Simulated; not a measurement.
`CC[O][InH2]` + H₂ → `C[O][InH2]` + CH₄ at 298.15 K and 1 bar (hydrogenolysis of a C–C bond).

Program: an electronic-structure code. Geometries: PBE0-D4/def2-TZVP. ΔE: electronic, gas phase. CBS: MP2 limit from def2 TZ/QZ plus the TZ coupled-cluster correction, frozen cores. This one scheme is used for every species. Elements past krypton have def2 core potentials. For In outer-core shells are correlated without core-valence functions, which leaves a few kJ/mol of doubt a bond. One conformer a species, not always the lowest.

| species | CCSD(T)/CBS energy (Eh) | H − E (kJ/mol) | S (J/(mol·K)) |
| --- | --- | --- | --- |
| `CC[O][InH2]` | -345.28422 | 234.3 | 351.8 |
| H₂ | -1.17544 | 35.1 | 130.4 |
| `C[O][InH2]` | -306.01914 | 156.4 | 318.5 |
| CH₄ | -40.46206 | 127.4 | 186.2 |

H − E and S are ideal-gas, rigid-rotor, harmonic terms from PBE0-D4/def2-TZVP, for one conformer and one mirror image of each species. For small species the MP2-based limit differs from directly extrapolated CCSD(T) by up to some mEh (0.8 for H₂); such offsets cancel only in part. 1 Eh = 2625.50 kJ/mol, R = 8.31446 J/(mol·K).

Q: By hand: ΔE, ΔH, ΔS and ΔG.

A: ΔE = (-306.01914) + (-40.46206) − (-345.28422) − (-1.17544) = -0.02154 Eh = -56.6 kJ/mol. Δ(H − E) = 156.4 + 127.4 − 234.3 − 35.1 = 14.4, so ΔH = -42.2 kJ/mol. ΔS = 318.5 + 186.2 − 351.8 − 130.4 = 22.5 J/(mol·K). ΔG = -42.2 − 298.15 × (22.5)/1000 = -48.9 kJ/mol.

Q: By hand: the equilibrium constant, and the temperature at which ΔG would vanish if ΔH and ΔS stayed fixed.

A: log₁₀ K = −ΔG/(RT ln 10) = 8.6. ΔH and −TΔS have one sign here, so there is no such temperature.

ΔH outweighs TΔS. A doubt of 5 kJ/mol in ΔE shifts log₁₀ K by 0.9 here. Other conformers and mirror images would add mixing entropy, several J/(mol·K) or more a flexible species. Modes under 60 cm⁻¹, often nearly free rotors, make the harmonic entropy too high. These are equilibria of isolated gas molecules and say nothing of rates. Largest T1 diagnostic: 0.017 (customary marks: 0.02 for closed shells, 0.045 for open ones).

Wall-clock times of runs on species here (2 to 11 atoms): PBE0-D4/def2-TZVP relaxation (4 runs), 0.15 to 29 s each; PBE0-D4/def2-TZVP vibrational analysis (4 runs), 0.15 s to 5.3 min each. They ran on 2 to 4 threads of Arm Neoverse V2 (where recorded). Some hosts were shared with other jobs. The program was a development build.
